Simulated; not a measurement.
`C[SiH2][SiH](F)F` + `[SH][GaH2]` → `C[SiH2][S][GaH2]` + `F[SiH2]F` at 500 K and 1 bar (cleavage of the Si–Si bond).

Computed with an electronic-structure code on PBE0-D4/def2-TZVP structures; ΔE is electronic, products minus reactants. CBS: MP2 limit from def2 TZ/QZ plus the TZ coupled-cluster correction, frozen cores. This one scheme is used for every species. For Ga outer-core shells are correlated without core-valence functions, which leaves a few kJ/mol of doubt a bond. Scalar relativity is left out up to krypton. One conformer a species, not always the lowest.

```json
{"species": "`C[SiH2][SiH](F)F`", "CCSD(T)/CBS energy (Eh)": "-819.54558", "H − E (kJ/mol)": "232.6", "S (J/(mol·K))": "444.1"}
{"species": "`[SH][GaH2]`", "CCSD(T)/CBS energy (Eh)": "-2323.53734", "H − E (kJ/mol)": "87.2", "S (J/(mol·K))": "313.7"}
{"species": "`C[SiH2][S][GaH2]`", "CCSD(T)/CBS energy (Eh)": "-2653.11950", "H − E (kJ/mol)": "235.2", "S (J/(mol·K))": "445.1"}
{"species": "`F[SiH2]F`", "CCSD(T)/CBS energy (Eh)": "-489.99391", "H − E (kJ/mol)": "85.2", "S (J/(mol·K))": "295.3"}
```

H − E and S are ideal-gas, rigid-rotor, harmonic terms from PBE0-D4/def2-TZVP, for one conformer and one mirror image of each species. 1 Eh = 2625.50 kJ/mol, R = 8.31446 J/(mol·K).

Question: By hand: ΔE, ΔH, ΔS and ΔG.

Answer: ΔE = (-2653.11950) + (-489.99391) − (-819.54558) − (-2323.53734) = -0.03049 Eh = -80.1 kJ/mol. Δ(H − E) = 235.2 + 85.2 − 232.6 − 87.2 = 0.6, so ΔH = -79.5 kJ/mol. ΔS = 445.1 + 295.3 − 444.1 − 313.7 = -17.4 J/(mol·K). ΔG = -79.5 − 500 × (-17.4)/1000 = -70.8 kJ/mol.

Question: By hand: the equilibrium constant, and the temperature at which ΔG would vanish if ΔH and ΔS stayed fixed.

Answer: log₁₀ K = −ΔG/(RT ln 10) = 7.4. ΔG = 0 at ΔH/ΔS = 4569 K, far beyond where these terms or the molecules hold.

ΔH outweighs TΔS. A doubt of 5 kJ/mol in ΔE shifts log₁₀ K by 0.5 here. Other conformers and mirror images would add mixing entropy, several J/(mol·K) or more a flexible species. Modes under 60 cm⁻¹, often nearly free rotors, make the harmonic entropy too high. These are equilibria of isolated gas molecules and say nothing of rates. Largest T1 diagnostic: 0.013 (customary marks: 0.02 for closed shells, 0.045 for open ones).

Wall times of runs on species here (5 to 11 atoms): PBE0-D4/def2-TZVP relaxation (4 runs), 2.6 to 24 s each on 2 to 4 threads, plus one NVIDIA H100 GPU for one of the runs; PBE0-D4/def2-TZVP vibrational analysis (4 runs), 4.1 to 64 s each on 2 to 4 threads, plus one NVIDIA H100 GPU for one of the runs. They ran on various AMD EPYC and Arm Neoverse processors (where recorded). Some hosts and some GPUs were shared, so the times are rough. The program was a development build.
